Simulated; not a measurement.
The tin ion Sn23+, configuration [Ne] 3s2 3p5.5 3d9 4p0.5 (fractional occupations, a model configuration).

Calculated with a radial shooting solver on a logarithmic mesh with Libxc functionals: scalar-relativistic Kohn-Sham, PBEsol, spin-unpolarised, spherical densities, point nucleus.

Energy parts (hartree):
part                        energy
total                  -5904.55252
kinetic                 6174.90598
electron-nucleus      -13490.04876
Hartree                 1546.65479
exchange-correlation    -136.06452

Orbitals (lengths in bohr, moments of r in powers of bohr; r(max) is where P^2 peaks):
| orbital | occ. | eigenvalue (hartree) | r(max) | <1/r> |
|---|---|---|---|---|
| 1s | 2 | -1094.395 | 0.01878 | 53.07 |
| 2s | 2 | -188.7981 | 0.1060 | 12.14 |
| 2p | 6 | -172.5024 | 0.08482 | 11.67 |
| 3s | 2 | -56.75480 | 0.3033 | 4.427 |
| 3p | 5.5 | -51.41258 | 0.2956 | 4.234 |
| 3d | 9 | -43.42530 | 0.2436 | 4.023 |
| 4s | 0 | -25.98141 | 0.6681 | 2.094 |
| 4p | 0.5 | -24.00733 | 0.6833 | 2.001 |
| 4d | 0 | -21.11089 | 0.6871 | 1.874 |

The highest occupied level is 4p at -653.27 eV. The configuration is held as typed, so some empty levels lie below it. Summed over all electrons, <r^2> = 2.278 bohr^2, which gives a Langevin (diamagnetic) susceptibility term of -1.8 x 10^-6 cm^3/mol. The density falls to 0.001 e/bohr^3 at r = 1.37 bohr.

Timing: the run behind this took 0.1 s of wall time on one thread (processor not recorded).
